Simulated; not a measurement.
## Nudged elastic band run: Cl2FGeH

Input file:

```yaml
crystal:
  periodic: [false, false, false]
  atoms:
    - { symbol: Ge, position_ang: [0.182228, 0.0, 0.22789] }
    - { symbol: H, position_ang: [0.184476, 0.0, 1.765997] }
    - { symbol: F, position_ang: [1.845186, 0.0, -0.345242] }
    - { symbol: Cl, position_ang: [-0.763546, 1.775847, -0.581873] }
    - { symbol: Cl, position_ang: [-0.763546, -1.775847, -0.581873] }
basis:
  gaussian: { orbitals: def2-mTZVP }
hamiltonian:
  xc: blyp
  dispersion: d4
neb:
  order_check: false
  images: 6
  f_tol: 0.05
  max_iterations: 60
  climbing: false
  final_atoms:
    - { symbol: Ge, position_ang: [-1.08510598, 0.00230888, 0.26534842] }
    - { symbol: H, position_ang: [1.92379666, -0.00537858, 1.69634359] }
    - { symbol: F, position_ang: [1.58317485, 0.00349119, 0.81473321] }
    - { symbol: Cl, position_ang: [-0.8667903, 1.73967799, -1.14855964] }
    - { symbol: Cl, position_ang: [-0.87027723, -1.74009948, -1.14296658] }
  initial_path:
    images:
      - { positions_ang: [[0.182228, 0.0, 0.22789], [0.184476, 0.0, 1.765997], [1.845186, 0.0, -0.345242], [-0.763546, 1.775847, -0.581873], [-0.763546, -1.775847, -0.581873]] }
      - { positions_ang: [[0.13005452, 0.0, 0.16293198], [0.40889196, 0.0, 1.67766869], [1.83598385, 0.0, -0.10464748], [-0.84506617, 1.78603357, -0.6255271], [-0.84506617, -1.78603357, -0.6255271]] }
      - { positions_ang: [[0.07788105, 0.0, 0.09797397], [0.63330792, 0.0, 1.58934039], [1.82678171, 0.0, 0.13594703], [-0.92658634, 1.79622014, -0.66918119], [-0.92658634, -1.79622014, -0.66918119]] }
      - { positions_ang: [[0.02570757, 0.0, 0.03301595], [0.85772388, 0.0, 1.50101208], [1.81757956, 0.0, 0.37654155], [-1.0081065, 1.80640671, -0.71283529], [-1.0081065, -1.80640671, -0.71283529]] }
      - { positions_ang: [[-0.15534014, 0.00032984, 0.03836715], [1.10619826, -0.00076837, 1.49106159], [1.78014939, 0.00049874, 0.54225229], [-1.02285569, 1.80123971, -0.79379052], [-1.02335382, -1.80129993, -0.79299152]] }
      - { positions_ang: [[-0.46526209, 0.00098952, 0.11402758], [1.37873106, -0.0023051, 1.55948892], [1.71449121, 0.00149622, 0.63307926], [-0.97083389, 1.78071914, -0.9120469], [-0.97232829, -1.78089978, -0.90964987]] }
      - { positions_ang: [[-0.77518404, 0.0016492, 0.189688], [1.65126386, -0.00384184, 1.62791626], [1.64883303, 0.00249371, 0.72390624], [-0.9188121, 1.76019856, -1.03030327], [-0.92130276, -1.76049963, -1.02630822]] }
      - { positions_ang: [[-1.08510598, 0.00230888, 0.26534842], [1.92379666, -0.00537858, 1.69634359], [1.58317485, 0.00349119, 0.81473321], [-0.8667903, 1.73967799, -1.14855964], [-0.87027723, -1.74009948, -1.14296658]] }
```

Run as:

```bash
$ dft run input.yaml --threads 4 --pin off --max-ram 5120MiB --backend cpu --events-out ev --progress --plain --runs-dir out
```

Output, in part (warnings, iteration lines, the closing report on the highest movable image, with atoms numbered from 0):

```
NEB end point (image 0): max|allowed force component| = 1.096e-2 eV/Å (the criterion of neb.relax_end_points is 1.000e-2)
NEB end point (image 7): max|allowed force component| = 2.620e-2 eV/Å (the criterion of neb.relax_end_points is 1.000e-2)
NEB iter   1: max|band force component| = 2.863e0 eV/Å  barrier→ = 2.5653 eV  barrier← = 1.9746 eV  Δτ_max = 0.1939 Å  (226 SCF iters)
NEB iter   2: max|band force component| = 1.202e0 eV/Å  barrier→ = 1.9704 eV  barrier← = 1.3797 eV  Δτ_max = 0.1912 Å  (193 SCF iters)
NEB iter   3: max|band force component| = 1.161e0 eV/Å  barrier→ = 2.0462 eV  barrier← = 1.4556 eV  Δτ_max = 0.0931 Å  (173 SCF iters)
NEB iter   4: max|band force component| = 6.233e-1 eV/Å  barrier→ = 2.0316 eV  barrier← = 1.4410 eV  Δτ_max = 0.0676 Å  (165 SCF iters)
NEB iter   5: max|band force component| = 1.177e-1 eV/Å  barrier→ = 2.0163 eV  barrier← = 1.4256 eV  Δτ_max = 0.0316 Å  (167 SCF iters)
NEB iter   6: max|band force component| = 3.596e-2 eV/Å  barrier→ = 2.0113 eV  barrier← = 1.4207 eV  Δτ_max = 0.0000 Å  (333 SCF iters)
Total energy: -84301.04170050 eV, -3098.0061411952 hartree
Atom 0 at    -0.243316     0.000008     0.357949 Å, force     0.416160     0.000045    -0.106838 eV/Å
Atom 1 at     0.950867     0.000034     1.469220 Å, force    -0.472400    -0.000026     0.310287 eV/Å
Atom 2 at     1.755741    -0.000060     0.243346 Å, force     0.032962     0.000087    -0.399807 eV/Å
Atom 3 at    -0.889296     1.753284    -0.792791 Å, force     0.011704    -0.047740     0.098192 eV/Å
Atom 4 at    -0.889199    -1.753265    -0.792825 Å, force     0.011574     0.047635     0.098166 eV/Å
Dipole moment:    -0.253176     0.000009     0.416855 e Å
```

The run converged. No image climbed, so the highest image needn't sit at the top of the path. The orbitals stay closed-shell, which can raise the energy where a bond breaks towards radicals; this wasn't checked here.

Final band (atoms are numbered from 1 in the order of the input):

```
image  path coordinate (Å)  energy (kcal/mol)  Ge1–H2 (Å)  Ge1–F3 (Å)  H2–F3 (Å)
    0                 0.00                0.0        1.54        1.76       2.69
    1                 0.40                5.5        1.53        1.76       2.33
    2                 0.80               25.2        1.55        1.83       1.89
    3                 1.20               46.4        1.63        2.00       1.47
    4                 1.61               31.9        1.88        2.21       1.06
    5                 2.01               18.3        2.36        2.51       0.95
    6                 2.41               14.6        2.85        2.60       0.95
    7                 2.81               13.6        3.33        2.72       0.95
```

Run time: 32 s on 4 threads of Arm Neoverse V2 (shared host), peak memory 0.15 GiB.
